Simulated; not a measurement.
One composition, many first guesses: Ge3H6. Multiplicity 1 throughout.

The numbers are results of PBE/def2-TZVP, restricted, not measurements.

|  | start | first stationary point | final structure | point group | ΔE (kcal/mol) |
|---|---|---|---|---|---|
| A | [GeH2]=[GeH][GeH3] | minimum | same bonds | C1 | 5.6 |
| B | [GeH2]1[GeH2][GeH2]1 | minimum | same bonds | D3h | 0.0 |
| C | [GeH3][Ge][GeH3] | saddle of order 2 (C2v; mode on H; against the end: sorted bond angles differing by up to 8°; Ge–Ge–Ge–H torsions 59/60/180° against 28/89/156°) | same bonds | C2 | 9.1 |

A symmetric start tends to keep its symmetry and may stop on a saddle point; such points were followed down their imaginary modes. ΔE is the electronic energy of the final structure above the lowest one found. Bonds are judged by distance (1.2 times the sum of covalent radii, 1.32 for bridging hydrogen, 1.5 where pieces are held stiffly; atoms across a flat four-ring of two O, N, S or halogen bridges, and doubly bridged s-block atoms, are not joined). An optimiser finds the nearest stationary point, so a lower structure may exist. Each isomer stands in the conformation that its start led to.
